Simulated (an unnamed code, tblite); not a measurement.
Removing and adding an electron: cis-Ni(H2O)2(acac)2 (C₁₀H₁₈NiO₆). The state is a triplet with charge 0. Geometry: PBE-D4/def2-SVP. The unnamed code, gas phase; energy differences of separate SCF runs; the oxidised species was run as a quartet alone; the reduced species was run as a doublet alone.

```csv
atom,x (Å),y (Å),z (Å)
Ni1,-0.1073,1.0813,0.0500
O2,-1.7820,2.3580,0.8827
H3,-1.3523,2.0849,1.7329
H4,-2.4309,1.6414,0.7296
O5,0.6980,3.0612,-0.4238
H6,-0.1222,3.5085,-0.1262
H7,0.4897,2.8561,-1.3657
O8,-1.4087,-0.4234,0.2698
C9,-1.7758,-1.1515,-0.7174
C10,-2.4737,-2.4429,-0.3391
C11,-1.5915,-0.8489,-2.0897
C12,-1.0236,0.3417,-2.6040
C13,-0.9515,0.5443,-4.1024
O14,-0.5606,1.2989,-1.8920
H15,-2.8475,-3.0090,-1.2124
H16,-1.7670,-3.0801,0.2327
H17,-3.3181,-2.2196,0.3449
H18,-1.9548,-1.5856,-2.8191
H19,-1.4305,-0.2720,-4.6740
H20,0.1137,0.6216,-4.4058
H21,-1.4293,1.5090,-4.3703
O22,0.2167,1.1526,2.0153
C23,1.0432,0.3748,2.6146
C24,1.0121,0.4349,4.1268
C25,1.9530,-0.4913,1.9715
C26,2.1229,-0.6415,0.5668
C27,3.2088,-1.5733,0.0636
O28,1.4533,-0.0524,-0.3436
H29,1.7383,-0.2506,4.6009
H30,1.2221,1.4727,4.4592
H31,-0.0089,0.1866,4.4843
H32,2.6091,-1.0905,2.6173
H33,3.6813,-2.1643,0.8701
H34,3.9929,-0.9762,-0.4486
H35,2.7810,-2.2553,-0.6991
```

The xTB rows come from tblite. Single mean-field runs in def2-TZVP are fitted with def2-universal-jkfit. The order of the spin states hangs on the level: the singlet lies 0.29 eV below the triplet at PBE-D4/def2-TZVP, but 0.33 eV above it at r2SCAN-D4/def2-TZVP. The singlet is doubtful at PBE-D4/def2-TZVP (restricted singlet, unstable towards broken spin symmetry at other levels and untested here). The singlet is doubtful at r2SCAN-D4/def2-TZVP (restricted singlet, unstable towards broken spin symmetry at other levels and untested here).

| level | −HOMO (eV) | vertical IE (eV) | −LUMO (eV) | vertical EA (eV) | HOMO–LUMO gap (eV) | IE − EA (eV) |
| --- | --- | --- | --- | --- | --- | --- |
| GFN1-xTB | – | 12.98 | – | 6.80 | – | 6.17 |
| GFN2-xTB | – | 11.83 | – | 6.10 | – | 5.73 |
| PBE-D4/def2-TZVP | 4.51 | 6.94 | 2.81 | – | 1.70 | – |
| r2SCAN-D4/def2-TZVP | 5.02 | 7.21 | 2.10 | – | 2.92 | – |
| r2SCANh-D4/def2-TZVP | 5.65 | 7.45 | 1.58 | – | 4.08 | – |
| PBE0-D4/def2-TZVP | 6.19 | 7.64 | 1.15 | – | 5.04 | – |
| r2SCAN0-D4/def2-TZVP | 6.37 | 7.72 | 1.04 | – | 5.33 | – |
| CAM-B3LYP-D4/def2-TZVP | 7.46 | 7.95 | 0.07 | – | 7.39 | – |

Run but left out: PBE-D4/def2-TZVP, r2SCAN-D4/def2-TZVP, r2SCANh-D4/def2-TZVP, PBE0-D4/def2-TZVP, r2SCAN0-D4/def2-TZVP, CAM-B3LYP-D4/def2-TZVP (charge -1 doublet: ⟨S²⟩ 1.24 to 1.76, where a pure state has 0.75).   HOMO and LUMO are the levels of the spin that leaves or enters (xTB has no such levels and no spin-polarisation term). Other spin states of the ions may lie lower, which would lower the ionisation energy or raise the affinity. Raw xTB energy differences between charge states are shifted by several eV; the methods need an empirical correction for them.

Wall times with 35 atoms in the input: PBE-D4/def2-TZVP single point in the unnamed code (2 runs), 9 to 11 s each on one NVIDIA H100 GPU, with 2 threads; PBE0-D4/def2-TZVP single point in the unnamed code (2 runs), 8.5 to 11 s each on one NVIDIA H100 GPU, with 2 threads; r2SCANh-D4/def2-TZVP single point in the unnamed code (2 runs), 10 to 17 s each on one NVIDIA H100 GPU, with 2 threads; r2SCAN-D4/def2-TZVP single point in the unnamed code (2 runs), 13 to 16 s each on one NVIDIA H100 GPU, with 2 threads; r2SCAN0-D4/def2-TZVP single point in the unnamed code (2 runs), 14 to 17 s each on one NVIDIA H100 GPU, with 2 threads; CAM-B3LYP-D4/def2-TZVP single point in the unnamed code (2 runs), 20 to 23 s each on one NVIDIA H100 GPU, with 2 threads. They ran on 2 threads of AMD EPYC 7R13, plus one NVIDIA H100 GPU. The times give a sense of scale, and aren't a controlled comparison. The hosts and some GPUs were shared with other jobs. The unnamed code was a development build.
